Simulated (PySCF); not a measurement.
H₅B₃N₃, charge +1, singlet, at a GFN2-xTB geometry (a state made from the parent by changing its charge). Base run: PBE/STO-3G in PySCF.

Geometry (Å):
```xyz
11

B     -0.4117     1.1932    -0.1078
N     -1.4452     0.3756     0.1003
B     -0.9700    -1.0124     0.2261
N      0.4198    -1.2168     0.1099
B      1.3975    -0.2263    -0.1141
N      0.9155     1.1595    -0.2390
H     -2.4340     0.5610     0.1779
H     -1.7478    -1.8551     0.4112
H      0.7491    -2.1709     0.1961
H      2.5370    -0.4322    -0.2045
H      1.5863     1.8960    -0.3999
```
Charge +1, spin multiplicity 1.
All else is at PySCF's defaults.
Base energy -238.39619 Eh.

The base run was repeated with changes; each row names its change, and settings that it needs were set with it.

```json
[
 {"change": "base", "ΔE vs base (kcal/mol)": "0.000", "outcome": "converged"},
 {"change": "charge = 0; multiplicity = 2; reference = restricted open-shell", "ΔE vs base (kcal/mol)": "-", "outcome": "not converged"},
 {"change": "charge = 2; multiplicity = 4; reference = restricted open-shell", "ΔE vs base (kcal/mol)": "-", "outcome": "not converged"},
 {"change": "charge = 1; multiplicity = 5", "ΔE vs base (kcal/mol)": "-", "outcome": "not converged"},
 {"change": "charge = 1; multiplicity = 3; reference = restricted open-shell", "ΔE vs base (kcal/mol)": "-", "outcome": "not converged"},
 {"change": "charge = 3; multiplicity = 1", "ΔE vs base (kcal/mol)": "-", "outcome": "not converged"},
 {"change": "charge = 2; multiplicity = 4", "ΔE vs base (kcal/mol)": "?", "outcome": "converged"},
 {"change": "charge = 2; multiplicity = 2", "ΔE vs base (kcal/mol)": "-", "outcome": "not converged"},
 {"change": "charge = 0; multiplicity = 2", "ΔE vs base (kcal/mol)": "-86.0", "outcome": "converged"},
 {"change": "charge = 1; multiplicity = 3", "ΔE vs base (kcal/mol)": "-", "outcome": "not converged"},
 {"change": "reference = unrestricted", "ΔE vs base (kcal/mol)": "0.000", "outcome": "converged"}
]
```

Fill in the missing entries.


- charge = 2; multiplicity = 4, ΔE vs base (kcal/mol): 463.9

Open shells are given as the SCF converged; they aren't shown to be the lowest states, and a large step between rows can be another state.

All states are at the same geometry, so the differences are vertical. Another spin state of an ion may lie lower. Anions depend strongly on diffuse functions, and one that lies above the neutral species isn't bound at this level. A row whose <S^2> is well above S(S+1) is a mixture of spin states.
